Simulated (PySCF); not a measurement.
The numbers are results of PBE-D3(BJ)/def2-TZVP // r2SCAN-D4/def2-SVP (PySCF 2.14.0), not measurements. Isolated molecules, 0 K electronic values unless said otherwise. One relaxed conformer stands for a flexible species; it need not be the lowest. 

Reference species: [Zr(Cl)3(OCH3)] (neutral, multiplicity 1).

```yaml
coordination_number: 4
mean_distance_from_the_central_atom_to_its_bonded_neighbours: 2.236 Å
LUMO: -2.69 eV
```

Changed species: [Zr(Cl)4] (0 of 4 Cl replaced by OCH3; the reference has 1 of 4 Cl replaced by OCH3).

**Question.** What does the change do to the coordination number, mean distance from the central atom to its bonded neighbours and LUMO?

**Answer.** the coordination number hardly moves; the mean distance from the central atom to its bonded neighbours rises by 0.094 Å, to 2.330 Å; the LUMO decreases by 0.83 eV, to -3.52 eV.
